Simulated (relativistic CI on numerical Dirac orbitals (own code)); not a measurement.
# Sensitivity of the levels of Mc89+ to α and to the nuclear radius

These numbers are calculated, not measured: Dirac-Coulomb-Breit CI, separate exchange-only KLI orbitals for each configuration, derivatives by finite differences, unscaled Slater integrals, QED left out (own radial code, finite nucleus).

Configurations in the expansion (outside the closed core [Ne]): 3s²3p⁶3d⁸, 3s²3p⁵3d⁹, 3s²3p⁴3d¹⁰, 3s3p⁶3d⁹, 3p⁶3d¹⁰, 3s²3p⁶3d⁷4s, 3s3p⁵3d¹⁰, 3s²3p⁶3d⁷4p. Levels of other configurations are missing.

With x = (α/α₀)² − 1 an excitation energy changes as ω = ω₀ + qx; K = 2q/ω₀ is the relative enhancement. Terms are leading LS components, so labels can repeat. The field-shift factor is F = δν/δ⟨r²⟩ for the transition from the lowest level.

Lowest level 3s²3p⁶3d⁸ ³F4.

| Level | ω₀ (cm⁻¹) | q (cm⁻¹) | K | F (GHz/fm²) |
| --- | --- | --- | --- | --- |
| 3s²3p⁶3d⁸ ¹D2 | 140365 | 26790 | 0.382 | 7.44 |
| 3s²3p⁶3d⁸ ¹S0 | 458044 | 69990 | 0.306 | 41.2 |
| 3s²3p⁶3d⁸ ³F3 | 4346000 | 4.605e+06 | 2.12 | 1570 |
| 3s²3p⁶3d⁸ ³P2 | 4488150 | 4.615e+06 | 2.06 | 1570 |
| 3s²3p⁶3d⁸ ¹G4 | 4531753 | 4.578e+06 | 2.02 | 1580 |
| 3s²3p⁶3d⁸ ³P1 | 4582471 | 4.651e+06 | 2.03 | 1590 |
| 3s²3p⁶3d⁸ ³F2 | 8795146 | 9.219e+06 | 2.1 | 3140 |
| 3s²3p⁶3d⁸ ³P0 | 9160794 | 9.273e+06 | 2.02 | 3170 |
| 3s²3p⁵3d⁹ ³F°4 | 9760932 | 5.224e+06 | 1.07 | 2960 |
| 3s²3p⁵3d⁹ ¹D°2 | 9914664 | 5.254e+06 | 1.06 | 2970 |
| 3s²3p⁵3d⁹ ³D°3 | 10143678 | 5.269e+06 | 1.04 | 3000 |
| 3s²3p⁵3d⁹ ¹P°1 | 10310201 | 5.303e+06 | 1.03 | 2920 |
| 3s²3p⁵3d⁹ ³D°2 | 14321649 | 9.846e+06 | 1.38 | 4550 |

At this charge energies of transitions that change n are usually good to better than 1 %, and those within a shell (Δn = 0) to a few per cent.
